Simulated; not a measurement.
Consider the substitution at a C–C bond: `C=C(C)F` + `[NH2][Ga]([NH2])[OH]` → `C[O][Ga]([NH2])[NH2]` + `C=CF`.

Calculated with an electronic-structure code (gas phase, PBE0-D4/def2-TZVP geometries, no zero-point term in ΔE). CBS: MP2 limit from def2 TZ/QZ plus the TZ coupled-cluster correction, frozen cores. DFT in def2-TZVPP. B3LYP here is the variant with VWN-RPA as its local correlation; programs differ in this. For Ga outer-core shells are correlated without core-valence functions, which leaves a few kJ/mol of doubt a bond. Scalar relativity is left out up to krypton. Each species was taken in one conformer, which may not be the lowest.

`C=C(C)F`:

```xyz
9

C    -0.372    1.104    0.795
C    -0.406   -0.094    0.240
C     0.546   -0.697   -0.721
F    -1.415   -0.934    0.541
H    -1.142    1.418    1.488
H     0.433    1.786    0.560
H     0.972   -1.615   -0.306
H     0.031   -0.965   -1.647
H     1.353   -0.004   -0.950
```

`[NH2][Ga]([NH2])[OH]`:

```xyz
9

N    -1.382    1.128    0.122
Ga    0.020    0.035   -0.239
N     0.885   -0.947    1.026
O     0.522   -0.024   -1.955
H    -1.650    1.817   -0.562
H    -1.556    1.459    1.055
H     1.461   -1.730    0.764
H     0.460   -1.106    1.925
H     1.241   -0.632   -2.136
```

`C[O][Ga]([NH2])[NH2]`:

Z-matrix (Å, degrees):
```
C
O 1 1.401
H 1 1.099 2 112.8
H 1 1.095 2 108.8 3 119.1
H 1 1.099 2 112.4 3 -122.1
Ga 2 1.787 1 121.9 3 54.8
N 6 1.813 2 115.7 1 176.3
N 6 1.818 2 119.1 1 -3.7
H 7 1.006 6 121.0 2 159.9
H 7 1.007 6 118.7 2 16.3
H 8 1.006 6 120.3 2 17.2
H 8 1.006 6 121.4 2 164.5
```

`C=CF`:

Z-matrix (Å, degrees):
```
C
C 1 1.316
H 1 1.081 2 119.2
H 1 1.082 2 121.6 3 -180.0
F 2 1.336 1 122.3 3 180.0
H 2 1.084 1 125.7 3 0.0
```

```csv
level,ΔE (kJ/mol)
BHLYP-D4,80.4
PBE-QIDH,89.6
PBE,84.9
B3LYP,80.9
```

What does CCSD(T)/CBS give? (An estimate is asked.)

Computed: +87.2 kJ/mol. The listed levels differ from it by -6.8, 2.4, -2.3, -6.3 kJ/mol.

Largest T1 diagnostic among the species: 0.013.

In def2-TZVPP, CCSD(T) changes the Hartree–Fock value by +6.6 kJ/mol (the triples alone add +0.4 kJ/mol) and MP2 changes it by +13.6 kJ/mol. Leaving LDA and LC-ωPBE aside and taking each functional with its dispersion term where it has one, the values, not all of them listed here, spread over 13.2 kJ/mol, from BLYP-D4 to PBE-QIDH. LDA lies +6.3 kJ/mol from PBE without D4.

CCSD(T)/CBS has its own doubt, a few kJ/mol and more with outer-core shells, so smaller differences from it don't rank the levels.

Wall-clock times of runs on species here (6 to 12 atoms): BLYP-D4/def2-TZVPP single point (4 runs), 0.9 to 9.6 s each; PBE0-D4/def2-TZVPP single point (4 runs), 1.1 to 12 s each; BHLYP-D4/def2-TZVPP single point (4 runs), 1.1 to 15 s each; PBE0-D4/def2-TZVP relaxation (4 runs), 8 s to 9 min each; CCSD(T)/def2-TZVPP single point (4 runs), 9 s to 7.4 min each; PBE0-D4/def2-TZVP vibrational analysis (4 runs), 30 s to 8.5 min each. They ran on 2 to 4 threads of various Arm Neoverse and Intel Xeon processors (where recorded). Some hosts were shared with other jobs. The program was a development build.
